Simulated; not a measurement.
Q: Calculated with a radial shooting solver on a logarithmic mesh with Libxc functionals: Dirac Kohn-Sham, PBE, spin-unpolarised, spherical densities, finite nucleus; open shells fill j = l - 1/2 first; Fermi nuclear charge, rms radius of each element as measured or else 0.836 A^(1/3) + 0.57 fm. Each species is in its NIST ground configuration. Rank Hf+, Rf+, Ti+, Zr+ by mean radius of the outermost orbital (bohr), largest first.

A: Zr+ 3.43, Ti+ 3.19, Hf+ 3.12, Rf+ 3.04.

Run times: 8 timed runs behind this took 0.07 to 0.21 s of wall time each (median 0.14 s), on one thread (processor not recorded).
